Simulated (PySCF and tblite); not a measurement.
The numbers below are computed, except where a source is named.
C5H7FO, numbered as in [F:1][C:2]1=[CH:3][O:4][CH2:5][CH2:6][CH2:7]1.

The ensemble was built from 60 distance-geometry starts (ETKDG and KDG, MMFF94s, GFN2-xTB) and rests on GFN2-xTB geometries. Energies: PBE0-D3(BJ)/def2-SVP (IEF-PCM, water), with GFN2-xTB thermal terms (modes under about 100 cm⁻¹ blended into free rotors). Symmetry numbers and mirror images are counted. Conformers within 3 kcal/mol (GFN2-xTB free energy) were kept, 10 at most. GIAO shieldings: B97-2/pcSseg-1 (IEF-PCM, water). Shifts are against TMS (¹H), TMS (¹³C) at the same level. Run with PySCF (density fitting) and tblite.

Question: What shifts does this protocol give at 298.15 K under fast conformational exchange?

Answer: ¹H: 7.00 (H3, 1H), 4.07 (H5, 2H), 2.55 (H7, 2H), 1.93 (H6, 2H) ppm. ¹³C: 156.0 (C2), 135.9 (C3), 68.2 (C5), 28.1 (C7), 25.7 (C6) ppm.

Shifts are unscaled: against experiment ¹³C can be off by 15 ppm or more and ¹H by 0.8 ppm.

Cost: the run behind this (14 atoms in its input) took 46 s on one thread of Arm Neoverse V1. The host was shared with other jobs.
